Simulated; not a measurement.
The gradient vanishes at this geometry of TiH(OH)3.

```xyz
8

Ti    -0.0815    -0.1912    -0.1006
O     -0.3141    -0.4938     1.6635
H     -0.9585    -0.1785     2.3154
O      1.6446    -0.1271    -0.6245
H      2.4833    -0.3327    -0.1842
O     -1.1146     1.1270    -0.7736
H     -0.9732     1.8058    -1.4510
H     -0.6859    -1.6094    -0.8452
```
Charge 0, spin multiplicity 1.

Task: Is this stationary point a minimum or a saddle point for PBE/def2-TZVP, restricted as run? Give the evidence from the Hessian.

Result: Minimum. Harmonic wavenumbers (cm⁻¹): 155, 172, 172, 306, 306, 335, 418, 418, 425, 559, 559, 698 (the lowest ones).
